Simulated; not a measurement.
All-electron atom: Cf+ in [Rn] 5f10 7s1 (the NIST ground configuration).

Method: Dirac Kohn-Sham, HCTH/407, spin-unpolarised, spherical densities, point nucleus; open shells are shared between the two j in proportion to 2j + 1; computed with a radial shooting solver on a logarithmic mesh with Libxc functionals.

Energy parts (Ry):
total: -66250.4488
kinetic: 84608.8809
electron-nucleus: -174203.8355
Hartree: 24457.4840
exchange-correlation: -1112.9782

Orbitals (lengths in bohr, moments of r in powers of bohr; <r^-3> diverges for s and p1/2; r(max) is where P^2 peaks):
orbital,occ.,eigenvalue (Ry),r(max),<r^4>,<r^-3>
1s1/2,2,-9953.787,0.007186,1.382e-07,-
2s1/2,2,-1906.453,0.04390,0.00001812,-
2p1/2,2,-1841.471,0.03074,0.00001017,-
2p3/2,4,-1453.988,0.04050,0.00002156,44570
3s1/2,2,-491.3374,0.1244,0.0006437,-
3p1/2,2,-461.9250,0.1147,0.0005399,-
3p3/2,4,-371.1029,0.1340,0.0009313,11370
3d3/2,4,-326.0155,0.1024,0.0005787,2040
3d5/2,6,-308.2982,0.1074,0.0006733,1509
4s1/2,2,-130.0755,0.2760,0.01264,-
4p1/2,2,-116.6033,0.2714,0.01267,-
4p3/2,4,-92.13684,0.3080,0.02060,3112
4d3/2,4,-71.15926,0.2946,0.02077,531.5
4d5/2,6,-66.76771,0.3048,0.02363,381.6
4f5/2,6,-39.08419,0.2551,0.02256,98.05
4f7/2,8,-37.87826,0.2595,0.02399,90.94
5s1/2,2,-30.00847,0.5637,0.2103,-
5p1/2,2,-24.53280,0.5764,0.2454,-
5p3/2,4,-18.30028,0.6499,0.4045,787.9
5d3/2,4,-10.36184,0.6904,0.6362,114.5
5d5/2,6,-9.43538,0.7136,0.7377,80.65
6s1/2,2,-4.63615,1.187,5.197,-
6p1/2,2,-3.02812,1.289,8.538,-
6p3/2,4,-2.06590,1.505,17.41,112.4
5f5/2,4.28571,-0.88561,0.8599,6.577,10.47
5f7/2,5.71429,-0.76409,0.8781,8.250,9.329
7s1/2,1,-0.68552,3.128,343.6,-

The highest occupied level is 7s1/2 at -9.327 eV. The density falls to 0.001 e/bohr^3 at r = 4.42 bohr.

Time and hardware: the calculation behind this took 0.31 s (wall time) on one thread (processor not recorded).
